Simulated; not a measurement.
Reactions of F$_{2}$H$_{2}$SeSi, SMILES `F[SiH](F)[SeH]`.

Computed with an electronic-structure code on PBE0-D4/def2-TZVP structures; ΔE is electronic, products minus reactants. CCSD(T)/CBS adds triple-zeta CCSD(T) − MP2 to the extrapolated MP2 energy (def2 sets, frozen cores). This one scheme is used for every species, atoms too. DFT in def2-TZVPP. B3LYP here is the variant with VWN-RPA as its local correlation; programs differ in this. Open shells (•) are unrestricted, without spin–orbit coupling. Spin–orbit coupling would lower the free atoms: a little for Cl. def2 core potentials past Kr. Bonds to In, Se are less sure, by a few kJ/mol each and by 10 to 20 or more in all where they break to atoms, as the def2 sets lack core-valence functions. Scalar relativity is left out up to krypton. One conformer a species, not always the lowest. Close contacts that the SMILES don't draw, and that count in the energies: Se···B 2.25 Å in `B[SiH](F)[SeH]`.

```
                                                             reaction  CCSD(T)/CBS(def2) (kJ/mol)
               `F[SiH](F)[SeH]` + `[SiH3]`• → `F[Si](F)[SeH]`• + SiH₄                          11
                             `F[SiH](F)[SeH]` → H• + `F[Si](F)[SeH]`•                           ?
                      `F[SiH](F)[SeH]` + Cl• → `F[Si](F)[SeH]`• + HCl                         -33
`F[SiH](F)[SeH]` + `[F][InH][Cl]` → `[F][In]([Cl])[SeH]` + `F[SiH2]F`                         -44
                      `F[SiH](F)[SeH]` + BH₃ → `B[SiH](F)[SeH]` + H–F                         147
               `F[SiH](F)[SeH]` + `COCF` → `COC(F)[SeH]` + `F[SiH2]F`                           ?
```

Problem. Fill in the missing values. (Best estimate.)

Solution. Computed: `F[SiH](F)[SeH]` → H• + `F[Si](F)[SeH]`•: +417.7 kJ/mol; `F[SiH](F)[SeH]` + `COCF` → `COC(F)[SeH]` + `F[SiH2]F`: +115.2 kJ/mol.

Largest T1 diagnostic: 0.015, for `[F][InH][Cl]`.

Wall-clock times of runs on species here (2 to 10 atoms): PBE0-D4/def2-TZVPP single point (13 runs), 0.15 to 11 s each on 2 to 4 threads; PBE0-D4/def2-TZVP relaxation (13 runs), 0.65 s to 2.5 min each on 2 to 4 threads; CCSD(T)/def2-TZVPP single point (13 runs), 0.25 s to 3.9 min each on 2 to 4 threads, plus one NVIDIA H100 GPU for one of the runs; PBE0-D4/def2-TZVP vibrational analysis (10 runs), 1.2 s to 1.8 min each on 2 to 4 threads. They ran on various AMD EPYC and Arm Neoverse processors (where recorded). Some hosts and some GPUs were shared with other jobs. The program was a development build.
